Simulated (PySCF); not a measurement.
# At(2+): ionisation energy

At(2+) [Xe] 4f14 5d10 6s2 6p3 (4S) → At(3+) [Xe] 4f14 5d10 6s2 6p2 (3P), as a difference of total energies. All numbers are calculated (PySCF 2.14, scalar relativity through the core potential, in def2-QZVPPD with the def2 core potential (60 electrons) (8s7p5d4f1g, 91 functions)). Correlated levels: valence: 5s2 5p6 5d10 frozen; valence and next inner shell: nothing frozen outside the core potential. The calculations carry no spin-orbit coupling.

```tsv
method	ionisation energy (eV)
UHF	28.228
LDA	28.840
PBE	28.617
PBE0	28.735
r2SCAN	28.875
CAM-B3LYP	28.695
B97-3	28.505
HSE06	28.695
B3LYP	28.663
MP2 (valence)	28.633
SCS-MP2 (valence)	28.518
MP2 (valence and next inner shell)	28.914
SCS-MP2 (valence and next inner shell)	28.718
```

Task: How much does correlation contribute at MP2 (valence and next inner shell)?

Result: 28.914 − (28.228) = 0.686 eV, measured against UHF.

Spin-orbit coupling is strong in these open shells (close to jj coupling). The scalar numbers leave it out and a first-order estimate fails, so it can dominate the gap to the real levels.

Errors of the correlated levels include the incompleteness of this basis and the frozen core.

For comparison: 26.58 ± 0.05 eV (semi-empirical (NIST evaluation); NIST Atomic Spectra Database, ionization energies).
